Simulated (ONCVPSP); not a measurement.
**Before and after: ONCV potential for No**

nobelium, optimised norm-conserving Vanderbilt (ONCV), made with ONCVPSP 4.0.1 (PBE, scalar-relativistic). Core [Rn], reference 5f14 7s2. Waves: 7s: rc 3.35 bohr, ncon 3, nbas 7, qcut 2.5 1/bohr, 2 projectors, debl 3.2 Ha; p scattering state at 0.1 Ha: rc 3.05 bohr, ncon 4, nbas 8, qcut 2.9 1/bohr, 1 projector; d scattering state at 0.28 Ha: rc 3.45 bohr, ncon 3, nbas 8, qcut 3 1/bohr, 2 projectors, debl 1.8 Ha; 5f: rc 1.40 bohr, ncon 4, nbas 9, qcut 10.4 1/bohr, 2 projectors, debl 3.3 Ha. Local part: polynomial inside 1.25 bohr (lpopt 5, dvloc0 6 Ha). Core correction: Teter function, fcfact 3.25, rcfact 1.2.

In the d channel the program set the typed energies aside and used -0.009, 1.791 Ha.

Change: f: qcut 8.2.

Cutoffs: the cutoffs (Ha) at which the residual kinetic energy of the hardest occupied pseudo-wave falls to 1 and 0.1 mHa per electron; they do not see the model core or the augmentation charge, which bear on the density cutoff. Errors are all-electron minus pseudo energies relative to the spin-unpolarised reference configuration.

Question: What does the change do?

Answer: The potential gets harder (52 Ha and 124 Ha → 174 Ha and 222 Ha); both files keep a bound ghost (p, s); the errors of the 4 common tests hardly move.

```csv
quantity,base,changed
"cutoff, loose",52 Ha,174 Ha
"cutoff, tight",124 Ha,222 Ha
loose cutoff by channel,"s 2.1 Ha, f 52 Ha","s 2.1 Ha, f 174 Ha"
bound ghosts,"s, p","s, p"
GHOST(+) flags under 300 eV,"s at 87.9 eV, d at 131.3 eV","s at 87.9 eV, d at 131.3 eV"
"error for 5f14 7s1, meV [ΔE 6.88 eV]",+16,+16
"error for 5f14 7s0, meV [ΔE 19.83 eV]",+112,+113
"error for 5f13 7s0, meV [ΔE 48.54 eV]",-574,-561
"error for 5f14 7s1.5, meV [ΔE 2.73 eV]",+1.8,+1.8
s: phases at 3.39 bohr within 0.05 rad from the reference energy up to (Ha; the scan ends near 5),n/a,n/a
p: phases at 3.10 bohr within 0.05 rad from the reference energy up to (Ha; the scan ends near 5),0.2,0.2
d: phases at 3.50 bohr within 0.05 rad from the reference energy up to (Ha; the scan ends near 5),0.7,0.7
f: phases at 1.42 bohr within 0.05 rad from the reference energy up to (Ha; the scan ends near 5),to the end of the scan,to the end of the scan
"rms error of d²Exc/dni dnj with the model core, mHa",7.18,7.01
```

 A true bound ghost makes a file unfit for plane-wave use even where its test errors are small: the radial tests pick states by their node count and pass the ghost by.

Timing: of two timed runs behind this, the shorter needed 6.3 s of wall time and the longer 6.4 s, on one thread (processor not recorded).
